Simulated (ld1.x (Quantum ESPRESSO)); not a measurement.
# Pseudopotential generation for copper: PAW, PBE, scalar-relativistic.

Input for ld1.x (Quantum ESPRESSO) 7.5:

```
&input
   title='Cu', zed=29., rel=1, dft='PBE', iswitch=3,
   config='[Ar] 3d10 4s0.5 4p0.5',
   nld=3, rlderiv=4.00, eminld=-2.0, emaxld=5.0, deld=0.02
 /
 &inputp
   pseudotype=3, lpaw=.true., tm=.true., lloc=-2, rcloc=3.35,
   nlcc=.true., new_core_ps=.true.,
   which_augfun='BESSEL', rmatch_augfun=0.75,
   file_pseudopw='Cu.UPF', file_wfcaegen='ae.wfc', file_wfcncgen='nc.wfc', file_beta='beta', file_chi='chi', file_wfcusgen='us.wfc'
 /
6
4S  1  0   0.50   0.00  2.35  2.80  0.0
4S  1  0   0.00   0.20  2.35  2.80  0.0
4P  2  1   0.50   0.00  3.00  3.70  0.0
4P  2  1   0.00   0.30  3.00  3.70  0.0
3D  3  2  10.00   0.00  0.70  0.75  0.0
3D  3  2   0.00   0.30  0.70  0.75  0.0
 &test
   configts(1)='3d10 4s0.5 4p0.5'
 /
```

Command:

```bash
ld1.x < Cu.in > Cu.out
```

Resulting log (shortened: banner, matrices, multipoles, cross overlaps and the repeated all-electron block are left out):

```
Program LD1 v.7.5
     --------------------------- All-electron run ----------------------------

     Cu
     scalar relativistic calculation

     atomic number is 29.00
     dft =PBE   lsd =0 sic =0 latt =0  beta=0.20 tr2=1.0E-14
     Exchange-correlation= PBE
                           (   1   4   3   4   0   0   0)
     mesh =1199 r(mesh) = 100.25372 a.u. xmin = -7.00 dx = 0.01250
     1 Ry =  13.60569312 eV, c = 137.03599908

     n l     nl                  e(Ry)          e(Ha)          e(eV)
     1 0     1S 1( 2.00)      -650.6330      -325.3165     -8852.3132
     2 0     2S 1( 2.00)       -78.1687       -39.0844     -1063.5396
     2 1     2P 1( 6.00)       -67.4753       -33.7376      -918.0480
     3 0     3S 1( 2.00)        -8.5146        -4.2573      -115.8477
     3 1     3P 1( 6.00)        -5.3872        -2.6936       -73.2968
     3 2     3D 1(10.00)        -0.4542        -0.2271        -6.1794
     4 0     4S 1( 0.50)        -0.3981        -0.1991        -5.4169
     4 1     4P 1( 0.50)        -0.0934        -0.0467        -1.2705

     final scf error:  1.9E-15 reached in  34 iterations

     Etot =   -3309.553861 Ry,   -1654.776931 Ha,  -45028.774209 eV

     Ekin =    3358.784683 Ry,    1679.392342 Ha,   45698.593666 eV
     Encl =   -7966.690481 Ry,   -3983.345240 Ha, -108392.345887 eV
     Eh   =    1433.363959 Ry,     716.681979 Ha,   19501.910155 eV
     Exc  =    -135.012022 Ry,     -67.506011 Ha,   -1836.932143 eV

     normalization and overlap integrals

     s(1S/1S) =  1.000000  <r> =   0.0521  <r2> =    0.0037  r(max) =   0.0341
     s(2S/2S) =  1.000000  <r> =   0.2352  <r2> =    0.0653  r(max) =   0.1960
     s(2P/2P) =  1.000000  <r> =   0.2064  <r2> =    0.0523  r(max) =   0.1585
     s(3S/3S) =  1.000000  <r> =   0.7121  <r2> =    0.5867  r(max) =   0.6112
     s(3P/3P) =  1.000000  <r> =   0.7497  <r2> =    0.6656  r(max) =   0.6189
     s(3D/3D) =  1.000000  <r> =   1.0377  <r2> =    1.5299  r(max) =   0.6036
     s(4S/4S) =  1.000000  <r> =   2.8660  <r2> =    9.6992  r(max) =   2.2428
     s(4P/4P) =  1.000000  <r> =   4.8825  <r2> =   29.4740  r(max) =   3.4736

     ------------------------ End of All-electron run ------------------------

     --------------------- Generating PAW atomic setup --------------------

      Generating local potential from pseudized AE potential:
      Matching radius rcloc =   3.3500
      Enforcing V''(0)=0 (lloc=-2)

      Local pseudo, rcloc= 3.346 Estimated cut-off energy=     2.79 Ry

      Computing core charge for nlcc:

       r > 0.36 : true rho core
      Core charge pseudized with two Bessel functions
      Integrated core pseudo-charge :  13.67
      Wfc-us  4S rcutus= 2.809  Estimated cut-off energy=     5.95 Ry
      Wfc-us  4S rcutus= 2.809  Estimated cut-off energy=     7.75 Ry
      Wfc-us  4P rcutus= 3.698  Estimated cut-off energy=     5.51 Ry
      Wfc-us  4P rcutus= 3.698  Estimated cut-off energy=     6.79 Ry
      Wfc-us  3D rcutus= 0.747  Estimated cut-off energy=   201.50 Ry
      Wfc-us  3D rcutus= 0.747  Estimated cut-off energy=   203.66 Ry

     Required augmentation: BESSEL   radius:    0.750000
     Suggested rho cutoff for augmentation: 173.75 Ry

     Estimated PAW energy = -212.815755 Ryd

     ------------------- End of pseudopotential generation -------------------

     Computing logarithmic derivative in   4.01073
     Computing logarithmic derivative in   4.01073
     Computing the partial wave expansion
     R is outside the sphere for l=    0 j= 0.00
     R is outside the sphere for l=    0 j= 0.00
     R is outside the sphere for l=    1 j= 0.00
     R is outside the sphere for l=    1 j= 0.00
     R is outside the sphere for l=    2 j= 0.00
     R is outside the sphere for l=    2 j= 0.00

     ---------------------- Testing the pseudopotential ----------------------

     Cu
     scalar relativistic calculation

     atomic number is 29.00   valence charge is 11.00
     dft = SLA  PW   PBX  PBC   lsd =0 sic =0 latt =0  beta=0.20 tr2=1.0E-14
     mesh =1199 r(mesh) = 100.25372 xmin = -7.00 dx = 0.01250

     n l     nl             e AE (Ry)        e PS (Ry)    De AE-PS (Ry)
     3 2     3D   1(10.00)       -0.45418       -0.45421        0.00003
     1 0     4S   1( 0.50)       -0.39813       -0.39815        0.00001
     2 1     4P   1( 0.50)       -0.09338       -0.09339        0.00001

     eps = 9.5E-15  iter =  6

     Etot =   -3309.553861 Ry,   -1654.776931 Ha,  -45028.774209 eV
     Etotps =  -212.815757 Ry,    -106.407879 Ha,   -2895.505884 eV

     Ekin =     187.541228 Ry,      93.770614 Ha,    2551.628403 eV
     Encl =    -364.947963 Ry,    -182.473982 Ha,   -4965.369991 eV
     Ehrt =      99.602964 Ry,      49.801482 Ha,    1355.167358 eV
     Ecxc =    -135.011986 Ry,     -67.505993 Ha,   -1836.931654 eV
     (Ecc =     -46.854760 Ry,     -23.427380 Ha,    -637.491492 eV)

     ---------------------- End of pseudopotential test ----------------------
```

Generation and configuration tests took about 2 s on one core of a shared server CPU.
